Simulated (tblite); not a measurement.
Record of a relaxation.

C6H14BFN2.
Atom-mapped SMILES: `[CH3:1]/[N:2]=[CH:3]/[C@@H:4]([BH2-:5][NH2+:6][CH3:7])/[CH:8]=[CH:9]\[F:10]` (hydrogens: H11, H12, H13 on C1; H14 on C3; H15 on C4; H16, H17 on B5; H18, H19 on N6; H20, H21, H22 on C7; H23 on C8; H24 on C9)
Bond orders are those of one Lewis drawing.

Computed with GFN2-xTB (tblite), gas phase: L-BFGS steps from a force-field or distance-geometry start until the largest atomic force falls under 0.01 eV/Å. 3 of its 162 geometries are shown.

Step 0: E = -863.3604 eV, largest atomic force 1.967 eV/Å
```
atom  x, y, z in Å  |  force x, y, z in eV/Å
C1     -2.929   -1.448   -0.829   -0.516   0.239  -0.111
N2     -1.995   -0.673   -0.069    1.311   0.717   0.088
C3     -1.094    0.063   -0.618   -1.520  -0.723   1.018
C4     -0.125    0.850    0.207   -0.382  -0.407   0.619
B5      1.375    0.279   -0.019    0.553   1.527  -1.021
N6      1.525   -1.149    0.543   -0.089  -1.293   0.850
C7      2.901   -1.637    0.379    0.427  -0.771   0.501
C8     -0.205    2.314   -0.127   -0.817   0.058   0.258
C9     -1.242    3.063    0.253    0.652  -0.647  -0.237
F10    -2.275    2.542    0.983    0.562   0.689  -0.489
H11    -3.603   -2.007   -0.138    0.541   0.426  -0.346
H12    -3.564   -0.772   -1.450    0.344  -0.535   0.193
H13    -2.409   -2.169   -1.469   -0.174   0.032  -0.139
H14    -1.039    0.128   -1.710    0.254   0.265  -0.083
H15    -0.360    0.724    1.299   -0.323   0.095  -0.857
H16     2.150    1.012    0.525    0.060  -0.184   0.232
H17     1.619    0.281   -1.194    0.071  -0.298  -0.035
H18     0.879   -1.805    0.048    0.436   0.701   0.632
H19     1.293   -1.141    1.571    0.064  -0.079  -1.266
H20     2.985   -2.666    0.804    0.076   0.568  -0.321
H21     3.176   -1.675   -0.690   -0.174   0.183   0.573
H22     3.620   -0.989    0.931   -0.621  -0.321  -0.543
H23     0.586    2.787   -0.699   -0.172  -0.204   0.092
H24    -1.282    4.110   -0.019   -0.563  -0.038   0.391
```

Step 80: E = -864.1983 eV, largest atomic force 0.167 eV/Å
```
atom  x, y, z in Å  |  force x, y, z in eV/Å
C1     -2.061   -1.970   -0.952   -0.057   0.031  -0.010
N2     -1.256   -1.063   -0.188    0.034  -0.056  -0.044
C3     -1.165    0.158   -0.529    0.065   0.057  -0.033
C4     -0.261    1.077    0.177    0.145  -0.074   0.037
B5      1.302    0.497   -0.053    0.080  -0.026   0.006
N6      1.263   -0.937    0.673   -0.010  -0.038  -0.006
C7      2.266   -1.917    0.268    0.010  -0.027   0.015
C8     -0.389    2.492   -0.262   -0.027  -0.068   0.048
C9     -0.979    3.432    0.453   -0.121   0.030   0.011
F10    -1.609    3.156    1.622    0.116   0.054  -0.003
H11    -2.721   -2.519   -0.276    0.015   0.048  -0.027
H12    -2.662   -1.450   -1.710   -0.012  -0.099  -0.008
H13    -1.411   -2.698   -1.448   -0.028   0.054   0.030
H14    -1.712    0.555   -1.395   -0.016  -0.046  -0.027
H15    -0.464    1.026    1.248   -0.038  -0.056   0.050
H16     2.100    1.184    0.494    0.015   0.055   0.018
H17     1.548    0.304   -1.202   -0.054   0.060  -0.003
H18     0.288   -1.262    0.439    0.002  -0.020  -0.004
H19     1.311   -0.801    1.677   -0.039   0.032   0.031
H20     2.064   -2.895    0.708   -0.018  -0.028  -0.016
H21     2.266   -2.001   -0.816   -0.046  -0.021  -0.010
H22     3.260   -1.598    0.577    0.005   0.078   0.005
H23     0.065    2.771   -1.198    0.002   0.006  -0.049
H24    -1.054    4.478    0.204   -0.023   0.055  -0.009
```

Step 161: E = -864.2704 eV, largest atomic force 0.009 eV/Å
```
atom  x, y, z in Å  |  force x, y, z in eV/Å
C1     -2.020   -2.075   -1.057   -0.003  -0.002   0.000
N2     -1.291   -1.142   -0.248    0.000   0.006  -0.006
C3     -1.208    0.081   -0.590   -0.005  -0.003  -0.003
C4     -0.409    1.038    0.182    0.006  -0.005  -0.003
B5      1.202    0.546    0.000    0.001   0.003  -0.001
N6      1.194   -0.900    0.701   -0.001   0.005  -0.005
C7      2.250   -1.823    0.297   -0.004  -0.001   0.003
C8     -0.592    2.439   -0.257    0.000   0.004   0.002
C9     -0.657    3.488    0.545    0.000   0.000   0.006
F10    -0.609    3.368    1.894    0.000  -0.003  -0.003
H11    -2.842   -2.487   -0.468    0.006  -0.003   0.006
H12    -2.428   -1.625   -1.972   -0.002   0.007   0.000
H13    -1.357   -2.899   -1.330   -0.001   0.001   0.001
H14    -1.682    0.443   -1.512    0.003  -0.005   0.000
H15    -0.625    0.949    1.248   -0.005  -0.005  -0.002
H16     1.933    1.267    0.594    0.000   0.005   0.001
H17     1.487    0.405   -1.145   -0.002   0.000   0.000
H18     0.242   -1.272    0.445    0.004   0.001   0.002
H19     1.213   -0.768    1.708   -0.001   0.000  -0.002
H20     2.147   -2.791    0.790    0.000  -0.005   0.005
H21     2.201   -1.964   -0.780    0.002  -0.006  -0.003
H22     3.224   -1.400    0.540   -0.001   0.004   0.002
H23    -0.630    2.623   -1.320   -0.001   0.003  -0.002
H24    -0.754    4.519    0.245    0.003   0.000   0.001
```

Q: Summarise the path.

A: The energy falls by 0.9101 eV from step 0 to step 161; nine tenths of that is first reached at step 77. It rises by more than 0.2 meV at step 24. The largest force goes from 1.967 to 0.009 eV/Å. Among the bonds C4–B5 changes most, from 1.620 to 1.693 Å; the atoms move by 0.897 Å rms after alignment.

The cost below is that of the whole relaxation. On one thread, Arm Neoverse V1 (aarch64), shared host, this took 1.5 s of wall time.
